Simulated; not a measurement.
Species: Rb4+. Configuration: [Ar] 3d10 4s1.5 4p3 4d0.5 (fractional occupations, a model configuration).

Calculated with a radial shooting solver on a logarithmic mesh with Libxc functionals: scalar-relativistic Kohn-Sham, r2SCAN, spin-polarised, spherical densities, finite nucleus; open shells are filled with parallel spins first (spin-orbit coupling, left out, can overturn this in heavy ions); meta-GGA in the generalised Kohn-Sham scheme; Fermi nuclear charge, rms radius 4.2036 fm.

Energy parts (hartree):
total: -2976.44136
kinetic: 3048.63036
electron-nucleus: -7108.51896
Hartree: 1183.05432
exchange-correlation: -99.60708

Orbitals (lengths in bohr, moments of r in powers of bohr):
| orbital | occ. | eigenvalue (hartree) | <r^2> | <r^4> |
|---|---|---|---|---|
| 1s up | 1 | -555.9237 | 0.002189 | 0.00001237 |
| 1s down | 1 | -555.9011 | 0.002188 | 0.00001237 |
| 2s up | 1 | -76.39060 | 0.03723 | 0.002397 |
| 2s down | 1 | -76.38212 | 0.03722 | 0.002396 |
| 2p up | 3 | -67.87512 | 0.02942 | 0.001734 |
| 2p down | 3 | -67.85612 | 0.02942 | 0.001734 |
| 3s up | 1 | -13.21266 | 0.2973 | 0.1392 |
| 3s down | 1 | -13.19072 | 0.2972 | 0.1383 |
| 3p up | 3 | -10.44773 | 0.3126 | 0.1633 |
| 3p down | 3 | -10.42102 | 0.3116 | 0.1609 |
| 3d up | 5 | -5.89064 | 0.3351 | 0.2321 |
| 3d down | 5 | -5.85560 | 0.3295 | 0.2197 |
| 4s up | 1 | -3.06299 | 2.075 | 6.343 |
| 4s down | 0.5 | -2.78049 | 2.086 | 6.510 |
| 4p up | 3 | -2.37128 | 2.543 | 9.709 |
| 4p down | 0 | -2.09589 | 2.551 | 9.835 |
| 4d up | 0.5 | -1.36656 | 4.162 | 27.46 |
| 5s up | 0 | -1.09157 | 9.797 | 134.8 |
| 4d down | 0 | -1.08221 | 3.845 | 23.67 |
| 5p up | 0 | -0.88865 | 12.80 | 229.1 |
| 4f up | 0 | -0.63126 | 11.73 | 225.7 |

The highest occupied level is 4d up at -37.186 eV. The configuration is held as typed, so some empty levels lie below it. Summed over all electrons, <r^2> = 18.87 bohr^2, which gives a Langevin (diamagnetic) susceptibility term of -14.9 x 10^-6 cm^3/mol. The electron density at the nucleus is 5.574e+04 e/bohr^3 (large components only). The density falls to 0.001 e/bohr^3 at r = 3.14 bohr. The spin density at the nucleus is 32.07 e/bohr^3 (1s -0.82, 2s 0.59, 3s 1.42, 4s 30.88).

The calculation behind this took 0.25 s of wall time on one thread (processor not recorded).
